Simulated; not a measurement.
Results of a calculation; reference values are marked as such.
Valence configurations of Np I (all share [Rn]). Code: a radial shooting solver on a logarithmic mesh with Libxc functionals. Model: Dirac Kohn-Sham, PBEsol, spin-unpolarised, spherical densities, finite nucleus; open shells fill j = l - 1/2 first; Fermi nuclear charge, rms radius 5.7436 fm. Energies are relative to 5f4 6d1 7s2; eigenvalues in eV.

5f4 6d1 7s2: E (eV) 0.000; e(5f5/2) -4.326; e(6d3/2) -2.498; e(7s1/2) -4.263
5f4 6d2 7s1: E (eV) 1.860; e(5f5/2) -3.381; e(6d3/2) -1.944; e(7s1/2) -3.888
5f3.5 6d1 7s2 7p0.5: E (eV) 1.930; e(5f5/2) -6.996; e(6d3/2) -3.671; e(7p1/2) -2.016; e(7s1/2) -4.987
5f4 6d1 7s1 7p1: E (eV) 2.762; e(5f5/2) -5.353; e(6d3/2) -3.292; e(7p1/2) -2.068; e(7s1/2) -4.879
5f5 6d1 7s1: E (eV) 1.405; e(5f5/2) -0.886; e(6d3/2) -1.326; e(7s1/2) -3.565
5f3 6d2 7s2: E (eV) 2.980; e(5f5/2) -7.482; e(6d3/2) -3.306; e(7s1/2) -4.604
5f4 7s2 7p1: E (eV) 1.296; e(5f5/2) -6.519; e(7p1/2) -2.316; e(7s1/2) -5.315
5f4 6d2 7p1: E (eV) 4.451; e(5f5/2) -4.368; e(6d3/2) -2.715; e(7p1/2) -1.864
5f3.5 6d1.5 7s2: E (eV) 1.196; e(5f5/2) -5.872; e(6d3/2) -2.903; e(7s1/2) -4.444

NIST lists [Rn] 5f4 6d1 7s2 as the ground configuration; this level of theory agrees among the configurations tried. The energies are those of spherical spin-averaged densities, not of single terms. No valid solution was reached for [Rn] 5f6 6d1.

Cost: 10 timed runs behind this (1 unconverged or failed) lasted 0.19 to 1.8 s of wall time each (median 0.2 s), on one thread (processor not recorded).
